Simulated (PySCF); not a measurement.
Os(Cp)2 (C10H10Os), SMILES [Os+2].c1cc[cH-]c1.c1cc[cH-]c1 (of its parts, which are bonded in the computed structure), neutral, multiplicity 1.

Geometry: PBE-D3(BJ)/def2-SVP. The spin state was assumed, not searched. The isomer is the one that the SMILES or the coordinates give; other isomers of the formula were not compared. The def2 effective core potentials stand for the cores of Os; spin–orbit coupling is left out.

The numbers are results of TDA-ωB97X/def2-SVP (PySCF), not measurements.

Vertical excitations; the highest root listed may be one member of a degenerate set. Isolated molecule, no solvent. State labels are in the subgroup C2v.

Computed lowest excited states:
```
state  symmetry  energy (eV)  λ (nm)      f                                                main pairs
-----  --------  -----------  ------  -----  --------------------------------------------------------
S1           B2         4.54     273  0.000                              HOMO−2→LUMO (degenerate set)
S2           A2         4.54     273  0.000                            HOMO−2→LUMO+1 (degenerate set)
S3           B2         4.57     271  0.000                 HOMO→LUMO+1, HOMO−1→LUMO (degenerate set)
S4           A2         4.57     271  0.000                 HOMO→LUMO, HOMO−1→LUMO+1 (degenerate set)
S5           B2         5.13     242  0.000    HOMO−1→LUMO, HOMO→LUMO+1, HOMO−2→LUMO (degenerate set)
S6           A2         5.13     242  0.000  HOMO−1→LUMO+1, HOMO→LUMO, HOMO−2→LUMO+1 (degenerate set)
T1           A2         4.10     302      0  HOMO−2→LUMO+1, HOMO−1→LUMO+1, HOMO→LUMO (degenerate set)
T2           B2         4.10     302      0    HOMO−2→LUMO, HOMO→LUMO+1, HOMO−1→LUMO (degenerate set)
```
Triplets are in the Tamm–Dancoff approximation.
